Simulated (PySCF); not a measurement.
Species: C₇H₁₀.
Structure used (PBE0-D3(BJ)/def2-SVP), in Å, numbered top down from 1:
```xyz
17
C7H10 angstrom
C     -0.883   -0.149    2.527
C     -0.968   -0.093    1.199
C      0.210   -0.070    0.256
C      0.201   -1.317   -0.601
C      0.346   -1.361   -1.925
C      0.201    1.197   -0.552
C      1.188    2.091   -0.587
H     -1.777   -0.169    3.156
H      0.086   -0.174    3.037
H     -1.955   -0.068    0.719
H      1.130   -0.093    0.868
H      0.061   -2.251   -0.042
H      0.333   -2.312   -2.463
H      0.497   -0.453   -2.517
H     -0.707    1.375   -1.143
H      2.110    1.948   -0.013
H      1.114    3.001   -1.190
```

Jobs on this species (17 atoms, 52 electrons) with PySCF (density fitting). Hardware of each: x86-64 server, one thread, no GPU, on a shared host. Other jobs ran on the host; a repeat could differ by tens of per cent or more.

Problem. Rank these jobs by wall time, shortest first.
A. CAM-B3LYP/def2-SVPD; 10 singlets by full TDDFT, 4 Tamm–Dancoff triplets, polarisability, ΔSCF ions; 220 basis functions
B. mPW1PW91/pcSseg-1; shieldings; 169 basis functions
C. delta-SCF UKS SCAN, pcX-2 on the ionised atom, pcseg-1 elsewhere, spin-free X2C; ΔSCF core ionisation, 3 holes; 179 basis functions

Solution. B (19 s), C (53 s), A (3.8 min).

All jobs:

```json
{"level and settings": "mPW1PW91/pcSseg-1", "work": "shieldings", "basis functions": "169", "SCF cycles": "13", "wall time": "19 s"}
{"level and settings": "PBE0/pcSseg-1", "work": "shieldings, charges and field gradients", "basis functions": "169", "SCF cycles": "13", "wall time": "20 s"}
{"level and settings": "PBE0-D3(BJ)/def2-SVP, grid level 1", "work": "geometry optimisation from a GFN2-xTB start", "basis functions": "148", "SCF cycles": "34", "wall time": "40 s"}
{"level and settings": "delta-SCF UKS SCAN, pcX-2 on the ionised atom, pcseg-1 elsewhere, spin-free X2C", "work": "ΔSCF core ionisation, 3 holes", "basis functions": "179", "SCF cycles": "64", "wall time": "53 s"}
{"level and settings": "B3LYP/pcJ-1", "work": "spin–spin couplings from 17 perturbed nuclei, spin–dipole term left out", "basis functions": "289", "SCF cycles": "13", "wall time": "73 s"}
{"level and settings": "CAM-B3LYP/def2-SVPD", "work": "10 singlets by full TDDFT, 4 Tamm–Dancoff triplets, polarisability, ΔSCF ions", "basis functions": "220", "SCF cycles": "12", "wall time": "3.8 min"}
```

Problem. What do all jobs in the table cost together?

Solution. About 7.2 min; the longest takes about 53 % of that, and about 12 times as long as the shortest.
